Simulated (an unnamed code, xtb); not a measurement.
Final energies of C2H12Si3 (drawn as [SiH3]CC[SiH2][SiH3]), multiplicity 1 in kcal/mol relative to the start "positions of Si1 and C2 exchanged", each level at its own relaxed geometry (xtb for GFN2-xTB, else the unnamed code in def2-TZVP; the unnamed code runs restricted). An optimiser finds the nearest stationary point, so a lower structure may exist.

The structure taken as zero, at B3LYP (VWN5)/def2-TZVP:

```xyz
17

Si    -1.2614     0.2970     0.5970
C     -2.8289     1.2187     0.1242
C     -0.3187    -0.3069    -0.9172
Si     1.2445    -1.3222    -0.6181
Si     2.9501    -0.1362     0.4916
H     -3.5058     0.5779    -0.4458
H     -3.3614     1.5596     1.0151
H     -2.6018     2.0958    -0.4865
H     -1.6079    -0.8670     1.4539
H     -0.3815     1.1930     1.3927
H     -0.0535     0.5606    -1.5314
H     -0.9960    -0.9196    -1.5231
H      1.7934    -1.7888    -1.9205
H      0.9128    -2.5349     0.1757
H      3.2359     1.1444    -0.2061
H      4.1954    -0.9453     0.5023
H      2.5847     0.1739     1.8961
```
Charge 0, spin multiplicity 1.

Some of these ends are very flat (a mode under 20 cm⁻¹), so their symmetry is not resolved and earns no star.

```tsv
start	ends at B3LYP (VWN5) as	GFN2-xTB	PBE	B3LYP (VWN5)
positions of C3 and Si5 exchanged	C[SiH2][SiH2]C[SiH3] (C1)	0.3	0.8	0.8
positions of Si1 and C2 exchanged	C[SiH2]C[SiH2][SiH3] (C1)	0.0	0.0	0.0
bond C3-Si4 stretched by 1.4 A	same bonds (C1)	-4.1	14.9	?
```

Q: Estimate the withheld B3LYP (VWN5) energies.

A: 
- bond C3-Si4 stretched by 1.4 A, B3LYP (VWN5): 14.7
